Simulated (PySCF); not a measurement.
H2B, charge +1, singlet, at a GFN2-xTB geometry (a state made from the parent by changing its charge); R2SCAN/def2-SVP (PySCF).

The PySCF input:
```python
from pyscf import gto, scf, dft

mol = gto.M(
    atom='''
B     0.000000    0.000000    0.000000
H    -0.000000   -0.000000   -1.175355
H     0.000000    0.000000    1.175355
''',
    basis='def2-svp',
    charge=1,
    spin=0,
    verbose=4,
)

mf = dft.RKS(mol)
mf.xc = 'r2scan'
mf.kernel()
```

Output, abridged:

```
PySCF version 2.14.0

[INPUT] verbose = 4
[INPUT] num. atoms = 3
[INPUT] num. electrons = 6
[INPUT] charge = 1
[INPUT] spin (= nelec alpha-beta = 2S) = 0
[INPUT] symmetry False subgroup None
[INPUT] Mole.unit = angstrom
[INPUT] Symbol           X                Y                Z      unit          X                Y                Z       unit  Magmom
[INPUT]  1 B      0.000000000000   0.000000000000   0.000000000000 AA    0.000000000000   0.000000000000   0.000000000000 Bohr   0.0
[INPUT]  2 H      0.000000000000   0.000000000000  -1.175355000000 AA    0.000000000000   0.000000000000  -2.221099049138 Bohr   0.0
[INPUT]  3 H      0.000000000000   0.000000000000   1.175355000000 AA    0.000000000000   0.000000000000   2.221099049138 Bohr   0.0

nuclear repulsion = 4.72738935441633
number of shells = 12
number of NR pGTOs = 38
number of NR cGTOs = 24
basis = def2-svp
ecp = {}

******** <class 'pyscf.dft.rks.RKS'> ********
method = RKS
initial guess = minao
damping factor = 0
level_shift factor = 0
DIIS = <class 'pyscf.scf.diis.CDIIS'>
diis_start_cycle = 1
diis_space = 8
diis_damp = 0
SCF conv_tol = 1e-09
SCF conv_tol_grad = None
SCF max_cycles = 50
direct_scf = True
direct_scf_tol = 1e-13
XC library pyscf.dft.libxc version 7.1.2
    S. Lehtola, C. Steigemann, M. J. T. Oliveira, and M. A. L. Marques,  SoftwareX 7, 1–5 (2018)
XC functionals = r2scan
    J. W. Furness, A. D. Kaplan, J. Ning, J. P. Perdew, and J. Sun,  J. Phys. Chem. Lett. 11, 8208–8215 (2020)
    J. W. Furness, A. D. Kaplan, J. Ning, J. P. Perdew, and J. Sun,  J. Phys. Chem. Lett. 11, 9248–9248 (2020)
    J. W. Furness, A. D. Kaplan, J. Ning, J. P. Perdew, and J. Sun,  J. Phys. Chem. Lett. 11, 8208–8215 (2020)
    J. W. Furness, A. D. Kaplan, J. Ning, J. P. Perdew, and J. Sun,  J. Phys. Chem. Lett. 11, 9248–9248 (2020)
radial grids:
    Treutler-Ahlrichs [JCP 102, 346 (1995); DOI:10.1063/1.469408] (M4) radial grids

becke partition: Becke, JCP 88, 2547 (1988); DOI:10.1063/1.454033
pruning grids: <function nwchem_prune>
grids dens level: 3
symmetrized grids: False
atomic radii adjust function: <function treutler_atomic_radii_adjust>
small_rho_cutoff = 0
Set gradient conv threshold to 3.16228e-05
Initial guess from minao.
tot grids = 33664
init E= -25.7302519493801
  HOMO = -0.416304575150072  LUMO = -0.133227596493014  gap/eV = 7.70292
cycle= 1 E= -25.5534009231163  delta_E= 0.177  |g|= 0.212  |ddm|= 1.46
  HOMO = -0.747121263860868  LUMO = -0.473015398322142  gap/eV = 7.45880
cycle= 2 E= -25.5699396881158  delta_E= -0.0165  |g|= 0.0959  |ddm|= 0.538
  HOMO = -0.715747968784614  LUMO = -0.427868762108874  gap/eV = 7.83359
cycle= 3 E= -25.5735464856096  delta_E= -0.00361  |g|= 0.00431  |ddm|= 0.152
  HOMO = -0.711930627318801  LUMO = -0.425164714924356  gap/eV = 7.80330
cycle= 4 E= -25.5735515597963  delta_E= -5.07e-06  |g|= 0.00018  |ddm|= 0.00465
  HOMO = -0.712064598195493  LUMO = -0.425228675513826  gap/eV = 7.80520
cycle= 5 E= -25.5735515712603  delta_E= -1.15e-08  |g|= 1.55e-05  |ddm|= 0.000476
  HOMO = -0.71206356407742  LUMO = -0.425227992967236  gap/eV = 7.80519
cycle= 6 E= -25.5735515713596  delta_E= -9.92e-11  |g|= 4.99e-07  |ddm|= 3.74e-05
  HOMO = -0.712063473262611  LUMO = -0.425227836474446  gap/eV = 7.80520
Extra cycle  E= -25.5735515713597  delta_E= -9.95e-14  |g|= 1.9e-07  |ddm|= 3e-06
converged SCF energy = -25.5735515713597
```
